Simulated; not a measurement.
Start from `[SiH3][C](=S)[GeH3]` and change one atom or group to get `COC([SiH3])=S`.

PBE0-D4/def2-TZVP geometries, multiplicity 1.

Scalar relativity is left out up to krypton.

```csv
property,`[SiH3][C](=S)[GeH3]`
size of the dipole moment (B3LYP/def2-TZVPP) / D,1.29
HOMO–LUMO gap (ωB97M-V/def2-TZVPP) / eV,7.45
LUMO energy (PBE/def2-TZVPP) / eV,-3.97
HOMO energy (PBE/def2-TZVPP) / eV,-5.17
HOMO–LUMO gap (PBE/def2-TZVPP) / eV,1.20
LUMO energy (PBE0/def2-TZVPP) / eV,-3.09
```

(1) Give the same properties after the change, and the shifts. (An estimate is asked.)

Answers

(1) The program gave:
```json
{"property": "size of the dipole moment (B3LYP/def2-TZVPP) / D", "`COC([SiH3])=S`": "3.62", "shift": "2.33"}
{"property": "HOMO–LUMO gap (ωB97M-V/def2-TZVPP) / eV", "`COC([SiH3])=S`": "8.77", "shift": "1.32"}
{"property": "LUMO energy (PBE/def2-TZVPP) / eV", "`COC([SiH3])=S`": "-2.89", "shift": "1.08"}
{"property": "HOMO energy (PBE/def2-TZVPP) / eV", "`COC([SiH3])=S`": "-5.40", "shift": "-0.23"}
{"property": "HOMO–LUMO gap (PBE/def2-TZVPP) / eV", "`COC([SiH3])=S`": "2.51", "shift": "1.31"}
{"property": "LUMO energy (PBE0/def2-TZVPP) / eV", "`COC([SiH3])=S`": "-2.03", "shift": "1.06"}
```

With PBE0 the HOMO falls by 0.26 eV and the LUMO rises by 1.06 eV, so the gap widens by about 1.32 eV. PBE moves the HOMO by -0.23 eV and ωB97M-V by -0.29 eV. Dipoles are sizes alone; their direction can turn.

B3LYP here is the variant with VWN-RPA as its local correlation; programs differ in this.

Positive LUMOs are unbound, so they and the gaps depend on the basis.

Wall times of runs on species here (10 to 11 atoms): PBE0-D4/def2-TZVPP single point (2 runs), 3 to 4 s each; B97M-V/def2-TZVPP single point, 10 s; wB97M-V/def2-TZVPP single point (2 runs), 12 to 15 s each; PBE0-D4/def2-TZVP relaxation (2 runs), 22 to 23 s each; PBE0-D4/def2-TZVP vibrational analysis, 2.5 min. They ran on 4 threads of Arm Neoverse V1 (where recorded). Some hosts were shared, so the times are rough. The program was a development build.
